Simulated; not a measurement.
One change: `C=NC(C)O` becomes `B[Se]C(C)O`.

PBE0-D4/def2-TZVP geometries, multiplicity 1. Each molecule was computed in one conformer, which needn't be the lowest.

Scalar relativity is left out up to krypton.

```tsv
property	`C=NC(C)O`
HOMO energy (PBE/def2-TZVPP) / eV	-6.23
LUMO energy (PBE/def2-TZVPP) / eV	-1.72
LUMO energy (PBE0/def2-TZVPP) / eV	-0.58
HOMO–LUMO gap (B3LYP/def2-TZVPP) / eV	6.63
HOMO–LUMO gap (ωB97M-V/def2-TZVPP) / eV	11.72
HOMO energy (B3LYP/def2-TZVPP) / eV	-7.49
```

Problem. Give the same properties after the change, and the shifts. (An estimate is asked.)

Solution. The program gave:
```tsv
property	`B[Se]C(C)O`	shift
HOMO energy (PBE/def2-TZVPP) / eV	-6.38	-0.15
LUMO energy (PBE/def2-TZVPP) / eV	-2.21	-0.49
LUMO energy (PBE0/def2-TZVPP) / eV	-1.32	-0.74
HOMO–LUMO gap (B3LYP/def2-TZVPP) / eV	5.80	-0.83
HOMO–LUMO gap (ωB97M-V/def2-TZVPP) / eV	10.25	-1.47
HOMO energy (B3LYP/def2-TZVPP) / eV	-7.31	0.18
```

With PBE0 the HOMO rises by 0.15 eV and the LUMO falls by 0.74 eV, so the gap narrows by about 0.89 eV. PBE moves the HOMO by -0.15 eV and ωB97M-V by 0.39 eV.

B3LYP here is the variant with VWN-RPA as its local correlation; programs differ in this.

Positive LUMOs are unbound, so they and the gaps depend on the basis.

Wall times of runs on species here (12 atoms): PBE0-D4/def2-TZVPP single point (2 runs), 2 to 3.7 s each; wB97M-V/def2-TZVPP single point (2 runs), 8 to 15 s each; PBE0-D4/def2-TZVP relaxation (2 runs), 21 s to 4 min each. They ran on 4 threads of Arm Neoverse V1 or Arm Neoverse V2. The hosts were shared, and the program was a development build.
